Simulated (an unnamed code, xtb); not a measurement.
One start relaxed at several levels (xtb for GFN2-xTB, else the unnamed code in def2-TZVP; the unnamed code runs restricted): SiCBr4, start arrangement: three ligands on one centre, atom Si1.

```xyz
6

Si    -0.1060    -0.4656    -0.0781
C      0.4719     0.7594     1.2113
Br    -0.4647     0.6138    -2.0887
Br    -2.0780    -1.4577     0.6024
Br     1.4922    -2.1055    -0.3824
Br     0.6847     2.6558     0.7355
```
Charge 0, spin multiplicity 1.

Bonds are judged by distance (1.2 times the sum of covalent radii, 1.32 for bridging hydrogen, 1.5 where pieces are held stiffly; atoms across a flat four-ring of two O, N, S or halogen bridges, and doubly bridged s-block atoms, are not joined).

| level | first stationary point | lowering from it (kcal/mol) | final structure | point group | Br–C bonds (Å) | Br–Si bonds (Å) | C–Si bonds (Å) | lowest mode (cm⁻¹) | rough cost (core-s, shared machine) |
|---|---|---|---|---|---|---|---|---|---|
| GFN2-xTB | very flat minimum (lowest mode 6i cm⁻¹; its symmetry is not resolved) | 0.0 | network as at the start; three-dimensional, 5 bonds (4 Br with 1 neighbour, 1 C with 2 neighbours, 1 Si with 4 neighbours) Br[C][Si](Br)(Br)Br | Cs | 1.809 | 2.223 to 2.227 | 1.862 | 6i | - |
| PBE-D3(BJ) | not proven a minimum (small imaginary modes left: 11i cm⁻¹) | 0.0 | network as at the start; three-dimensional, 5 bonds (4 Br with 1 neighbour, 1 C with 2 neighbours, 1 Si with 4 neighbours) Br[C][Si](Br)(Br)Br | Cs | (withheld) | (withheld) | (withheld) | 11i | 300 |

Estimate the withheld PBE-D3(BJ) entries.


- PBE-D3(BJ), Br–C bonds (Å): 1.851
- PBE-D3(BJ), Br–Si bonds (Å): 2.224 to 2.230
- PBE-D3(BJ), C–Si bonds (Å): 1.891

The multiplicity was held at 1; other spin states were not compared, and one may lie lower.
GFN2-xTB: Another start of this set ends 11.7 kcal/mol lower at this level (BrC(Br)=[Si](Br)Br; Cs).
PBE-D3(BJ): Another start of this set ends 7.07 kcal/mol lower at this level (BrC(Br)=[Si](Br)Br; Cs).
